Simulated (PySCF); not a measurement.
Lu(III) with different ligands

Computed with PySCF 2.14.0, PBE0, def2-SVP on the ligands, density fitting, scalar-relativistic core potentials, no spin-orbit coupling, vacuum. The metal has lcecp-1-SVP with ECP60. Each complex is relaxed within the symmetry of a template of the same shape. Distances are means of the shortest metal–ligand contacts, charges and spins Mulliken's; removal energies are rigid, with the ligand's formal charge and no counterpoise, so too large; for an anion taken off a cation in vacuum most of it is the attraction of opposite charges, and multiply charged cations can part far more cheaply with an electron moved from ligand to metal. lcecp potentials hold a fixed number of 4f electrons in the core, out of states, spins and gaps. Ligands: MeCN acetonitrile.

Order these by the energy to remove one first-named ligand, lowest first.
A. [Lu(H2O)]3+
B. [Lu(H2CO)]3+
C. [Lu(MeCN)]3+
D. [Lu(HCN)]3+
E. [Lu(PH3)]3+

A (5.59), D (6.26), E (6.33), B (6.92), C (8.19).

What else do they give?


```json
{"complex": "[Lu(HCN)]3+", "point group": "C∞v", "M–first ligand (Å)": "2.145", "charge on M (e)": "2.46", "removal of one first-named ligand (eV)": "6.26", "strongest infrared band, degenerate modes summed (cm⁻¹)": "2141", "unstable modes (below −25 cm⁻¹)": "0"}
{"complex": "[Lu(H2O)]3+", "point group": "C2v", "M–first ligand (Å)": "2.111", "charge on M (e)": "2.52", "removal of one first-named ligand (eV)": "5.59", "strongest infrared band, degenerate modes summed (cm⁻¹)": "3363", "unstable modes (below −25 cm⁻¹)": "0"}
{"complex": "[Lu(MeCN)]3+", "point group": "C3v", "M–first ligand (Å)": "2.068", "charge on M (e)": "2.29", "removal of one first-named ligand (eV)": "8.19", "strongest infrared band, degenerate modes summed (cm⁻¹)": "–", "unstable modes (below −25 cm⁻¹)": "0"}
{"complex": "[Lu(PH3)]3+", "point group": "C3v", "M–first ligand (Å)": "2.842", "charge on M (e)": "2.24", "removal of one first-named ligand (eV)": "6.33", "strongest infrared band, degenerate modes summed (cm⁻¹)": "2419", "unstable modes (below −25 cm⁻¹)": "0"}
{"complex": "[Lu(H2CO)]3+", "point group": "C2v", "M–first ligand (Å)": "2.009", "charge on M (e)": "2.40", "removal of one first-named ligand (eV)": "6.92", "strongest infrared band, degenerate modes summed (cm⁻¹)": "1436", "unstable modes (below −25 cm⁻¹)": "0"}
```

One start shape was tried for each, so a minimum needn't be the lowest isomer.

Time and hardware: 20 timed runs behind this (inputs of 4 to 7 atoms) took 0.1 s to 3.8 min of wall time each (median 13 s), on 2 threads of various Arm Neoverse and Intel Xeon processors. The hosts were shared with other jobs.
